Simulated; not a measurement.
**Which is lower?**

The two ends of one reaction step of C$_{2}$H$_{8}$AlFO, singlet (PBE0-D4/def2-TZVP).

A:

Al1  (-0.325, -0.321, 0.117)
C2  (1.497, -0.625, 0.778)
C3  (-0.746, -0.235, -1.786)
F4  (-1.569, -0.880, 1.116)
H5  (0.063, 1.904, 1.339)
O6  (-0.669, 1.543, 0.826)
H7  (2.222, 0.071, 0.339)
H8  (1.578, -0.547, 1.867)
H9  (1.844, -1.630, 0.514)
H10  (-0.053, 0.417, -2.329)
H11  (-1.759, 0.137, -1.968)
H12  (-0.680, -1.223, -2.253)
H13  (-1.402, 1.389, 1.439)
(Å)

B:

```
13
angstrom
Al -1.1697 0.0475 0.1198
C 1.6732 -0.2876 0.8853
C -0.7206 -0.1302 -1.7494
F -1.5883 -1.2772 1.0242
H 1.2064 0.7009 0.9261
O -1.3541 1.5777 0.8216
H 2.0964 -0.4555 -0.1036
H 2.4639 -0.3121 1.6347
H 0.9618 -1.0826 1.1254
H -0.0904 0.6967 -2.0853
H -1.6249 -0.1206 -2.3655
H -0.1998 -1.0688 -1.9523
H -1.6538 1.7117 1.7190
```

Basis: def2-TZVPP; cores frozen in the correlated methods. B3LYP uses VWN-RPA correlation.

(1) Which structure is lower at CCSD(T), and by how much? (Judge from chemistry; the value comes from the calculation.)

T1 diagnostic: at most 0.012.

Answers

(1) By the calculation: B, by 16.51 kcal/mol (electronic energy, against the other). By their contacts, A is C₂H₈AlFO ([CH3][Al]([CH3])([OH2])[F]) and B is a complex of CH₄AlFO ([CH3][Al]([OH])[F]) + CH₄.

All methods give the same order:

| method | E(B) − E(A) (kcal/mol) |
| --- | --- |
| SPW92 | -12.64 |
| PBE-D4 | -16.10 |
| BLYP-D4 | -19.23 |
| r2SCAN-D4 | -16.52 |
| B97M-V | -17.14 |
| PBE0-D4 | -15.22 |
| B3LYP-D4 | -18.21 |
| r2SCAN0-D4 | -15.78 |
| BHLYP-D4 | -17.55 |
| CAM-B3LYP-D4 | -17.41 |
| wB97X-V | -16.38 |
| wB97M-V | -16.10 |
| B2PLYP | -18.04 |
| PBE-QIDH | -15.44 |
| RPA on PBE | -16.65 |
| HF | -19.05 |
| MP2 | -17.22 |
| CCSD | -16.79 |
| CCSD(T) | -16.51 |

Labels in which every atom is bracketed show which atoms are joined, not bond orders.

For scale, one of the runs: CCSD(T)/def2-TZVPP, 278 basis functions, launched by `dft run in.yaml --threads 8 --pin off --events-out ev --progress --plain --max-ram 19148MiB`. Time: 2.7 min of wall clock on 8 CPU threads of an Arm Neoverse V1; the host was shared. Peak host memory: 8 GiB.
